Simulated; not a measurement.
Values are calculated unless marked as measured or tabulated.
Dispersion coefficients C6 (hartree bohr^6) between ground-configuration atoms and ions, from the Casimir-Polder integral (3/pi) of alpha_A(iw) alpha_B(iw). Code: a radial shooting solver on a logarithmic mesh with Libxc functionals. Model: scalar-relativistic Kohn-Sham, LDA (Slater exchange, VWN5 correlation), spin-polarised, spherical densities, finite nucleus; Fermi nuclear charge, rms radius of each element as measured or else 0.836 A^(1/3) + 0.57 fm. Response by self-consistent Sternheimer equations with the Hartree and adiabatic LDA kernel, the relativistic mass of each level held fixed and spin-orbit coupling left out.

C6,Be,B+,C2+,N3+,O4+,F5+,Ne6+,Mg8+
Be,263.6,,,,,,,
B+,83.85,29.13,,,,,,
C2+,37.09,13.55,6.503,,,,,
N3+,19.61,7.399,3.630,2.058,,,,
O4+,11.61,4.484,2.236,1.282,0.8060,,,
F5+,7.437,2.924,1.476,0.8545,0.5410,0.3651,,
Ne6+,5.047,2.013,1.027,0.5988,0.3813,0.2586,0.1839,
Mg8+,2.629,1.071,0.5554,0.3279,0.2108,0.1440,0.1031,0.05836

Static polarisabilities (bohr^3): Be ([He] 2s2) 43.77, B+ ([He] 2s2) 10.77, C2+ ([He] 2s2) 4.249, N3+ ([He] 2s2) 2.102, O4+ ([He] 2s2) 1.191, F5+ ([He] 2s2) 0.7387, Ne6+ ([He] 2s2) 0.4891, Mg8+ ([He] 2s2) 0.2458. The combination rule 2 Ca Cb / ((alpha_b/alpha_a) Ca + (alpha_a/alpha_b) Cb) gives 1.019 for C2+-Ne6+, against 1.027 from the integral.

Timing: 8 timed runs behind this took 0.13 to 2.7 s of wall time each (median 0.13 s), on one thread (processor not recorded).
